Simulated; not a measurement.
```xyz
9

B    -0.5486   -0.1791   -1.5286
B    -0.1880    0.3914   -0.0143
C     0.6483   -0.2309    1.1398
Cl   -0.9777    1.9609    0.2602
H     0.1181    0.1142   -2.4805
H    -1.5156   -0.8556   -1.7370
H     1.1603    0.5224    1.7433
H    -0.0607   -0.7377    1.8095
H     1.3639   -0.9855    0.8074
```

Charge 0, multiplicity 1.

List the ωB97M-V/def2-TZVPP orbital energies in eV. (An estimate is asked.)

The program gave: Occupied: -2771.95, -281.05, -262.35, -199.81, -199.73, -199.68, -188.71, -187.88, -26.03, -22.60, -17.59, -15.38, -14.21, -14.12, -13.11, -12.50, -11.87, -11.69, -10.19. Lowest empty: 0.09, 0.98, 2.23, 3.40, 3.99, 4.21, 4.36, 4.57.

Wall-clock time of a run on this molecule: wB97M-V/def2-TZVPP single point, 13 s. It ran on 2 threads of Arm Neoverse V1. Shared host; development build.
